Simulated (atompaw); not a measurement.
**He (Z = 2) PAW (atompaw): all-electron and pseudo phase curves**

atompaw 4.2.0.5 input, output lines left out:

```
He 2
GGA-PBE loggrid 1500 logderivrange -3 5 201
1 0 0 0 0 0
0 0 0
v
1
0.80 0.65 0.60 0.80
y
-0.8
n
y
0.45
y
2.45
n
custom polynom vanderbiltortho sinc
2 -0.5 troulliermartins
0.80
0.80
0.80
0.80
```

The phase is arctan(r·u′/u) with u = r·R(r), unwrapped; energies in Ry, scanned from -3 to 5 Ry. A pole is an energy at which the radial function vanishes at the test radius. The pseudo phase is shifted by a multiple of π to meet the all-electron one at the reference energy, and phase errors are pseudo minus all-electron; the curves can meet again beyond the range given. Levels narrower than the energy grid can be missing from the lists of poles.

```csv
channel,radius (bohr),reference energy (Ry),"poles, all-electron","poles, pseudo",unbroken range about the reference energy with phases within 0.05 rad,phase error 1 Ry above the reference energy (rad)
s,0.80,-1.16,none,none,the whole range,+0.000
p,0.80,0.45,none,none,the whole range,+0.000
```

Phases in the s channel:

```json
{"E (Ry)": "-3.00", "all-electron": "0.403", "pseudo": "0.403"}
{"E (Ry)": "-2.76", "all-electron": "0.329", "pseudo": "0.329"}
{"E (Ry)": "-2.52", "all-electron": "0.246", "pseudo": "0.246"}
{"E (Ry)": "-2.28", "all-electron": "0.156", "pseudo": "0.156"}
{"E (Ry)": "-2.04", "all-electron": "0.059", "pseudo": "0.059"}
{"E (Ry)": "-1.80", "all-electron": "-0.044", "pseudo": "-0.044"}
{"E (Ry)": "-1.56", "all-electron": "-0.152", "pseudo": "-0.152"}
{"E (Ry)": "-1.32", "all-electron": "-0.261", "pseudo": "-0.261"}
{"E (Ry)": "-1.08", "all-electron": "-0.371", "pseudo": "-0.371"}
{"E (Ry)": "-0.84", "all-electron": "-0.477", "pseudo": "-0.477"}
{"E (Ry)": "-0.60", "all-electron": "-0.579", "pseudo": "-0.579"}
{"E (Ry)": "-0.36", "all-electron": "-0.675", "pseudo": "-0.675"}
{"E (Ry)": "-0.12", "all-electron": "-0.763", "pseudo": "-0.763"}
{"E (Ry)": "0.12", "all-electron": "-0.844", "pseudo": "-0.844"}
{"E (Ry)": "0.36", "all-electron": "-0.917", "pseudo": "-0.917"}
{"E (Ry)": "0.60", "all-electron": "-0.983", "pseudo": "-0.983"}
{"E (Ry)": "0.84", "all-electron": "-1.042", "pseudo": "-1.042"}
{"E (Ry)": "1.08", "all-electron": "-1.096", "pseudo": "-1.096"}
{"E (Ry)": "1.32", "all-electron": "-1.144", "pseudo": "-1.144"}
{"E (Ry)": "1.56", "all-electron": "-1.188", "pseudo": "-1.188"}
{"E (Ry)": "1.80", "all-electron": "-1.228", "pseudo": "-1.228"}
{"E (Ry)": "2.04", "all-electron": "-1.263", "pseudo": "-1.263"}
{"E (Ry)": "2.28", "all-electron": "-1.296", "pseudo": "-1.296"}
{"E (Ry)": "2.52", "all-electron": "-1.326", "pseudo": "-1.326"}
{"E (Ry)": "2.76", "all-electron": "-1.353", "pseudo": "-1.353"}
{"E (Ry)": "3.00", "all-electron": "-1.379", "pseudo": "-1.379"}
{"E (Ry)": "3.24", "all-electron": "-1.402", "pseudo": "-1.402"}
{"E (Ry)": "3.48", "all-electron": "-1.424", "pseudo": "-1.424"}
{"E (Ry)": "3.72", "all-electron": "-1.444", "pseudo": "-1.444"}
{"E (Ry)": "3.96", "all-electron": "-1.463", "pseudo": "-1.463"}
{"E (Ry)": "4.20", "all-electron": "-1.481", "pseudo": "-1.481"}
{"E (Ry)": "4.44", "all-electron": "-1.497", "pseudo": "-1.497"}
{"E (Ry)": "4.68", "all-electron": "-1.513", "pseudo": "-1.513"}
{"E (Ry)": "4.92", "all-electron": "-1.528", "pseudo": "-1.528"}
```

The atompaw run behind this took 0.18 s (wall time) on one thread (processor not recorded).
